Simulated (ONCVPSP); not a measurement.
**Ranking ONCV potentials for At (Z = 85)**

All share these settings but for the change named:

| Quantity | Value |
| --- | --- |
| Element | At |
| Generator | ONCVPSP 4.0.1 |
| Type | optimised norm-conserving Vanderbilt (ONCV) |
| Functional | PBE |
| Relativity | scalar-relativistic |
| Frozen core | [Kr] 4d10 4f14 |
| Valence charge | 25 |
| Reference configuration | 5s2 5p6 5d10 6s1.5 6p5.5 |
| Partial waves | 5s+6s: rc 1.20 bohr, ncon 3, nbas 6, qcut 11 1/bohr, 2 projectors; 5p+6p: rc 1.40 bohr, ncon 5, nbas 10, qcut 12.5 1/bohr, 2 projectors; 5d: rc 1.55 bohr, ncon 4, nbas 9, qcut 12 1/bohr, 2 projectors, debl 2.8 Ha |
| Local potential | polynomial inside 1.05 bohr (lpopt 5, dvloc0 0 Ha) |
| Core correction | Teter function, fcfact 4.75, rcfact 1.2 |

Test errors are all-electron minus pseudo excitation energies from the reference, over 5s2 5p6 5d10 6s2 6p5; 5s2 5p6 5d10 6s2 6p4; 5s2 5p6 5d10 6s2 6p3; 5s2 5p6 5d9 6s2 6p5. None of these files shows a bound ghost.

The base gives 29.9 meV.

Of 8 variants that were run, those that failed, showed a ghost or another fault, or gave nearly equal values are left out.

A variant can come out equal or close to the base, since the largest error may sit in a test that the change hardly touches while other tests move.

Question: Rank these variants by their largest absolute test error, smallest first.
A. d: rc 1.22
B. d: rc 1.92
C. d: rc 2.1
D. d: rc 1.72
E. d: rc 2.24

Answer: B (12.7 meV), A (23.2 meV), D (32.4 meV), C (106.1 meV), E (737.4 meV).

Run times: 6 timed runs behind this took 4.8 to 4.9 s of wall time each (median 4.9 s), on one thread (processor not recorded).
